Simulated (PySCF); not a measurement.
Spectrum to structure. Method: PySCF, TDDFT B3LYP/def2-SVPD, vertical, gas phase, core orbitals frozen in the response. Geometries: PBE0-D3(BJ)/def2-SVP, one conformer each.

```csv
state,E (eV),f
S1,6.70,0.0013
S2,7.05,0.0032
S3,7.20,0.0009
S4,7.37,0.0008
S5,7.47,0.025
S6,7.51,0.024
S7,7.58,0.014
S8,7.65,0.0036
S9,7.68,0.014
S10,7.78,0.011
```

Orbital energies (eV): HOMO-3 -8.69, HOMO-2 -8.52, HOMO-1 -8.38, HOMO -7.82, LUMO -0.28, LUMO+1 0.13, LUMO+2 0.34.

Question: Which structure fits? All have the formula C3H12O2Si3.
A. `C1CC1[SiH](O[SiH3])O[SiH3]`
B. `CC([SiH](O[SiH3])O[SiH3])=C`
C. `C=CC[SiH](O[SiH3])O[SiH3]`

Answer: A. Its S1, at 6.70 eV, is the highest among the candidates; the nearest of the others has S1 at 6.15 eV. S1 is HOMO→LUMO (96%). Löwdin shares by element: HOMO carbon 30% or more, silicon 14% or more, oxygen 12% or more (atoms not listed hold the other 44%); LUMO silicon 43%, hydrogen 7% or more (atoms not listed hold the other 50%). At the same level the other candidates give, for their lowest levels:
- `C=C(C)[SiH](O[SiH3])O[SiH3]`: 6.15 eV (f 0.004); 6.43 eV (f 0.056); 6.78 eV (f 0.116); 6.85 eV (f 0.001); 6.96 eV (f 0.071); T1 4.21 eV; HOMO -7.45, LUMO -0.66 eV
- `C=CC[SiH](O[SiH3])O[SiH3]`: 5.99 eV (f 0.042); 6.33 eV (f 0.090); 6.53 eV (f 0.087); 6.64 eV (f 0.018); 6.96 eV (f 0.005); T1 4.23 eV; HOMO -7.02, LUMO -0.44 eV

Shape of the structure used: `[SiH3:1][O:2][SiH:3]([O:4][SiH3:5])[CH:6]1[CH2:7][CH2:8]1`: Si1–O2–Si3–O4 11°, O2–Si3–O4–Si5 -34°, O2–Si3–C6–C7 83°.
Triplets come from the Tamm–Dancoff approximation.

Cost: 3 timed runs behind this (TDDFT B3LYP/def2-SVPD; inputs of 20 atoms) took 2.4 to 16 min of wall time each, on one thread of Arm Neoverse N1 or Intel Xeon Platinum 8488C. The hosts were shared, so the times are rough.
